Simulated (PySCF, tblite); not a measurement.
Isomers of C8H10F2, one GFN2-xTB conformer each. Single-point energies are computed at PBE0/pcSseg-1 (PySCF, gas phase, no added dispersion term), electronic only.

```tsv
SMILES	GFN2-xTB relative energy (kJ/mol)
F[C@@H]1CC=C1[C@H](F)C1CC1	116.4
C=CC[C@@H](F)C1=CC[C@H]1F	139.8
C=C[C@@H]1[C@@]2(F)CC[C@]1(F)C2	31.5
C[C@@]1(F)C=CC(CF)=CC1	0.0
```

Conformers: `[F:1][C@@H:2]1[CH2:3][CH:4]=[C:5]1[C@H:6]([F:7])[CH:8]1[CH2:9][CH2:10]1` with C4–C5–C6–F7 39°, C5–C6–C8–C9 -76°; `[CH2:1]=[CH:2][CH2:3][C@@H:4]([F:5])[C:6]1=[CH:7][CH2:8][C@H:9]1[F:10]` with C1–C2–C3–C4 122°, C2–C3–C4–F5 66°, C3–C4–C6–C7 -103°; `[CH2:1]=[CH:2][C@@H:3]1[C@@:4]2([F:5])[CH2:6][CH2:7][C@:8]1([F:9])[CH2:10]2` with C1–C2–C3–C4 -145°; `[CH3:1][C@@:2]1([F:3])[CH:4]=[CH:5][C:6]([CH2:7][F:8])=[CH:9][CH2:10]1` with C5–C6–C7–F8 173°, C1–C2–C4–C5 150°, C4–C5–C6–C7 171°, C6–C9–C10–C2 22°, C1–C2–C10–C9 -158°.

**Question.** What does PBE0/pcSseg-1 give for the same structures?

**Answer.** 
```tsv
SMILES	PBE0/pcSseg-1 E (Eh)	PBE0/pcSseg-1 (kJ/mol)	GFN2-xTB (kJ/mol)	point group
C[C@@]1(F)C=CC(CF)=CC1	-509.90688	0.0	0.0	C1
C=C[C@@H]1[C@@]2(F)CC[C@]1(F)C2	-509.88381	60.5	31.5	C1
C=CC[C@@H](F)C1=CC[C@H]1F	-509.85520	135.7	139.8	C1
F[C@@H]1CC=C1[C@H](F)C1CC1	-509.85055	147.9	116.4	C1
```

Both levels put the same isomer lowest; measured from each level's own lowest isomer, the values differ by up to 31.5 kJ/mol (F[C@@H]1CC=C1[C@H](F)C1CC1: 116.4 against 147.9). As drawn, the highest has a three-membered ring and a four-membered ring, which the lowest lacks.

**Question.** Which frontier levels, dipoles and rotational constants go with these structures?

**Answer.** 
| SMILES | HOMO (eV, PBE0/pcSseg-1) | LUMO (eV) | dipole (D) | A, B, C (MHz) |
| --- | --- | --- | --- | --- |
| C[C@@]1(F)C=CC(CF)=CC1 | -6.68 | -1.15 | 2.24 | 3113, 748.0, 690.3 |
| C=C[C@@H]1[C@@]2(F)CC[C@]1(F)C2 | -7.38 | 0.17 | 1.20 | 1644, 1411, 950.6 |
| C=CC[C@@H](F)C1=CC[C@H]1F | -7.49 | -0.25 | 1.10 | 2198, 801.9, 621.8 |
| F[C@@H]1CC=C1[C@H](F)C1CC1 | -7.58 | -0.30 | 0.73 | 1974, 1001, 751.6 |

**Question.** What happens when harmonic zero-point energies from GFN2-xTB frequencies are added?

**Answer.** 
```json
{"SMILES": "C[C@@]1(F)C=CC(CF)=CC1", "ZPE (kJ/mol)": "415.1", "electronic (kJ/mol)": "0.0", "with ZPE (kJ/mol)": "0.0"}
{"SMILES": "C=C[C@@H]1[C@@]2(F)CC[C@]1(F)C2", "ZPE (kJ/mol)": "421.5", "electronic (kJ/mol)": "60.5", "with ZPE (kJ/mol)": "66.9"}
{"SMILES": "C=CC[C@@H](F)C1=CC[C@H]1F", "ZPE (kJ/mol)": "412.2", "electronic (kJ/mol)": "135.7", "with ZPE (kJ/mol)": "132.8"}
{"SMILES": "F[C@@H]1CC=C1[C@H](F)C1CC1", "ZPE (kJ/mol)": "416.7", "electronic (kJ/mol)": "147.9", "with ZPE (kJ/mol)": "149.4"}
```

The zero-point energies span 9.3 kJ/mol. The order is unchanged.

Wall time of the runs with 20 atoms in the input: PBE0/pcSseg-1 NMR shielding in PySCF (4 runs), 38 to 83 s each. They ran on one thread of various Arm Neoverse processors. The times give a sense of scale. The hosts were shared with other jobs, which can slow a run.
